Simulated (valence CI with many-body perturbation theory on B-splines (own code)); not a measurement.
Forbidden lines of Og³⁶⁺

Method: relativistic CI+MBPT: four valence electrons over a frozen Dirac-Fock core [Xe] 4f14 5d10, radial functions for each j: 8 s, 8 p, 9 d, 9 f, 6 g, 3 h, 2 i, with the one-electron correlation potential Σ1 (screened to all orders), the two-electron term Σ2, the three-electron term Σ3, Breit, model QED; selected single and double excitations, second order for the rest (own B-spline code, finite nucleus).

No measured spectrum was set against this ion. As an estimate, large intervals hold to a few tenths of a per cent, small ones and those within an open d or f shell to about a per cent. Core correlation moves these levels by up to 15000 cm⁻¹, and in measured spectra 5 to 20 % of such shifts remained as error; rates that hang on mixing are uncertain with them. The start configuration was taken from a lighter ion of the sequence.

Lines 1 to 50 of 120 in falling wavelength, among levels below 35.334 eV, chosen from the decays that carry over 1 % of a level's rate. Wavelengths and rates use the calculated energies. Electric multipoles are in the length gauge, E1 and E2 with the static RPA response of the core. Weak lines are less certain than strong ones. Lines between different terms over intervals too small for the method are left out, as are lines whose strength nearly cancels.

Levels are named by their leading jj configuration (3d3/2^4 stands for four electrons in 3d with j = 3/2), which in mixed levels can hold well under half, so a name can repeat and another be missing. Letters in brackets count levels of one name in rising energy.

```tsv
λ vac (nm)	Upper	Lower	Type	A (s⁻¹)	Branch %
3441	(5f5/2^3 5f7/2) J=8	(5f5/2^3 5f7/2) J=7	M1	1.85e-01	100.0
2443	(5f5/2^3 5f7/2) J=7	(5f5/2^3 5f7/2) J=6 [a]	M1	9.39e-01	100.0
779.8	(5f5/2^3 5f7/2) J=3 [c]	(5f5/2^3 5f7/2) J=4 [c]	M1	2.50e+01	2.2
778.5	(5f5/2^3 5f7/2) J=5 [c]	(5f5/2^3 5f7/2) J=4 [c]	M1	1.91e+01	1.1
448.2	(5f5/2^4) J=2	(5f5/2^4) J=4	E2	8.99e-03	100.0
443.3	(5f5/2^3 5f7/2) J=6 [a]	(5f5/2^3 5f7/2) J=5 [a]	M1	2.25e+02	98.8
431.0	(5f5/2^3 5f7/2) J=5 [b]	(5f5/2^3 5f7/2) J=6 [a]	M1	3.09e+01	1.6
417.1	(5f5/2^2 5f7/2^2) J=8 [b]	(5f5/2^2 5f7/2^2) J=7 [a]	M1	1.11e+02	1.5
400.5	(5f5/2^3 5f7/2) J=2 [c]	(5f5/2^3 5f7/2) J=1 [b]	M1	2.45e+02	9.7
342.4	(5f5/2^3 5f7/2) J=4 [b]	(5f5/2^3 5f7/2) J=3 [b]	M1	1.97e+02	16.3
307.1	(5f5/2^3 5f7/2) J=5 [b]	(5f5/2^3 5f7/2) J=4 [a]	M1	1.98e+02	10.1
304.9	(5f5/2^3 5f7/2) J=4 [b]	(5f5/2^3 5f7/2) J=3 [a]	M1	2.31e+01	1.9
297.2	(5f5/2^3 5f7/2) J=4 [c]	(5f5/2^3 5f7/2) J=5 [b]	M1	1.20e+02	4.7
293.7	(5f5/2^3 5f7/2) J=3 [c]	(5f5/2^3 5f7/2) J=4 [b]	M1	4.10e+01	3.6
293.5	(5f5/2^3 5f7/2) J=5 [c]	(5f5/2^3 5f7/2) J=4 [b]	M1	2.23e+02	12.4
271.6	(5f5/2^3 5f7/2) J=6 [b]	(5f5/2^3 5f7/2) J=5 [b]	M1	6.81e+01	18.0
242.2	(5f5/2^2 5f7/2^2) J=6 [b]	(5f5/2^2 5f7/2^2) J=6 [a]	M1	2.03e+02	1.6
222.3	(5f5/2^3 5f7/2) J=4 [b]	(5f5/2^3 5f7/2) J=4 [a]	M1	2.49e+01	2.1
218.5	(5f5/2^3 5f7/2) J=5 [b]	(5f5/2^3 5f7/2) J=5 [a]	M1	1.51e+02	7.7
215.1	(5f5/2^3 5f7/2) J=5 [c]	(5f5/2^3 5f7/2) J=5 [b]	M1	8.45e+01	4.7
198.4	(5f5/2^4) J=0	(5f5/2^4) J=2	E2	2.30e+00	100.0
198.3	(5f5/2^3 5f7/2) J=4 [c]	(5f5/2^3 5f7/2) J=3 [b]	M1	1.38e+03	53.8
179.2	(5f5/2^3 5f7/2) J=3 [c]	(5f5/2^3 5f7/2) J=2 [b]	M1	1.13e+02	9.8
178.8	(5f5/2^3 5f7/2) J=6 [b]	(5f5/2^3 5f7/2) J=7	M1	1.21e+02	32.0
178.2	(5f5/2^3 5f7/2) J=2 [c]	(5f5/2^3 5f7/2) J=2 [b]	M1	3.10e+02	12.2
175.3	(5f5/2^2 5f7/2^2) J=5 [b]	(5f5/2^3 5f7/2) J=6 [b]	M1	2.22e+02	1.4
171.9	(5f5/2^3 5f7/2) J=4 [b]	(5f5/2^3 5f7/2) J=5 [a]	M1	5.19e+01	4.3
166.6	(5f5/2^3 5f7/2) J=6 [b]	(5f5/2^3 5f7/2) J=6 [a]	M1	2.68e+01	7.1
159.7	(5f5/2^2 5f7/2^2) J=4 [c]	(5f5/2^3 5f7/2) J=4 [c]	M1	1.32e+03	4.5
158.1	(5f5/2^3 5f7/2) J=3 [c]	(5f5/2^3 5f7/2) J=3 [b]	M1	3.27e+02	28.4
157.3	(5f5/2^3 5f7/2) J=2 [c]	(5f5/2^3 5f7/2) J=3 [b]	M1	2.83e+01	1.1
151.6	(5f5/2^3 5f7/2) J=3 [c]	(5f5/2^3 5f7/2) J=2 [a]	M1	4.05e+02	35.2
151.0	(5f5/2^3 5f7/2) J=4 [c]	(5f5/2^3 5f7/2) J=4 [a]	M1	4.01e+02	15.6
150.9	(5f5/2^3 5f7/2) J=2 [c]	(5f5/2^3 5f7/2) J=2 [a]	M1	2.02e+02	8.0
149.6	(5f5/2^3 5f7/2) J=3 [c]	(5f5/2^3 5f7/2) J=3 [a]	M1	4.49e+01	3.9
148.9	(5f5/2^3 5f7/2) J=2 [c]	(5f5/2^3 5f7/2) J=3 [a]	M1	1.35e+02	5.3
143.5	(5f5/2^3 5f7/2) J=5 [c]	(5f5/2^3 5f7/2) J=6 [a]	M1	7.23e+01	4.0
141.3	(5f5/2^2 5f7/2^2) J=0 [a]	(5f5/2^3 5f7/2) J=1 [b]	M1	1.54e+03	17.4
134.2	(5f5/2^2 5f7/2^2) J=5 [a]	(5f5/2^3 5f7/2) J=5 [b]	M1	3.87e+03	12.2
130.7	(5f5/2^2 5f7/2^2) J=4 [b]	(5f5/2^3 5f7/2) J=4 [b]	M1	1.68e+03	7.5
130.0	(5f5/2^2 5f7/2^2) J=6 [a]	(5f5/2^3 5f7/2) J=6 [a]	M1	3.42e+03	8.2
126.5	(5f5/2^3 5f7/2) J=3 [c]	(5f5/2^3 5f7/2) J=4 [a]	M1	3.94e+01	3.4
126.5	(5f5/2^3 5f7/2) J=5 [c]	(5f5/2^3 5f7/2) J=4 [a]	M1	2.73e+02	15.2
125.9	(5f5/2^3 5f7/2) J=4 [c]	(5f5/2^3 5f7/2) J=5 [a]	M1	3.52e+01	1.4
124.4	(5f5/2^3 5f7/2) J=1 [b]	(5f5/2^4) J=0	M1	1.33e+04	92.0
123.7	(5f5/2^3 5f7/2) J=1 [a]	(5f5/2^4) J=2	M1	1.03e+04	100.0
121.1	(5f5/2^3 5f7/2) J=6 [b]	(5f5/2^3 5f7/2) J=5 [a]	M1	1.61e+02	42.5
119.2	(5f5/2^2 5f7/2^2) J=4 [c]	(5f5/2^3 5f7/2) J=4 [b]	M1	4.81e+02	1.6
117.0	(5f5/2^2 5f7/2^2) J=7 [a]	(5f5/2^3 5f7/2) J=7	M1	8.21e+03	37.6
116.9	(5f5/2^3 5f7/2) J=5 [a]	(5f5/2^4) J=4	M1	2.23e+04	100.0
```

Cost: the run behind this needed 7 min (wall time) on one thread of Arm Neoverse V1. The host was shared with other jobs, which can slow a run.
